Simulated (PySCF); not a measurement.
In(H)2(Me)(OH2) (CH₇InO), SMILES O.[InH2][CH3] (of its parts, which are bonded in the computed structure), neutral, multiplicity 1.

Geometry: PBE-D3(BJ)/def2-SVP. The def2 effective core potentials stand for the cores of In; spin–orbit coupling is left out.

Calculation: PySCF with ωB97X/def2-TZVPD.

Symmetry labels are those of the subgroup Cs that the program uses (full group Cs).

Computed valence orbital energies around the gap with their symmetry:
```tsv
orbital	symmetry	energy (eV)
HOMO−7	A"	-18.96
HOMO−6	A'	-15.79
HOMO−5	A'	-14.38
HOMO−4	A"	-13.13
HOMO−3	A'	-13.08
HOMO−2	A'	-12.47
HOMO−1	A"	-9.82
HOMO	A'	-9.40
LUMO	A'	0.72
LUMO+1	A'	1.43
LUMO+2	A'	2.12
LUMO+3	A'	2.30
```
